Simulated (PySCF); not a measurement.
Ligand exchange on a metal centre used in film growth or etching (Hf CH3-H). Isolated molecules, 0 K electronic values unless said otherwise. One relaxed conformer stands for each flexible species; it need not be the lowest.

The numbers are results of TPSSh-D3(BJ)/def2-TZVP // r2SCAN-D4/def2-SVP in PySCF, not measurements. 

| species | coordination number | HOMO–LUMO gap (eV) | mean distance from the central atom to its bonded neighbours (Å) | HOMO (eV) | charge on the central atom (Mulliken) (e) |
|---|---|---|---|---|---|
| 1 of 4 CH3 replaced by H | 4 | 5.75 | 2.120 | [?] | 1.16 |
| 2 of 4 CH3 replaced by H ([Hf(CH3)2(H)2]) | 4 | 5.49 | 2.027 | -7.10 | 1.02 |
| 4 of 4 CH3 replaced by H | 4 | [?] | 1.847 | [?] | 0.84 |

Task: Fill in the missing entries.

Result: 
- 1 of 4 CH3 replaced by H, HOMO (eV): -6.88
- 4 of 4 CH3 replaced by H, HOMO–LUMO gap (eV): 5.42
- 4 of 4 CH3 replaced by H, HOMO (eV): -7.89
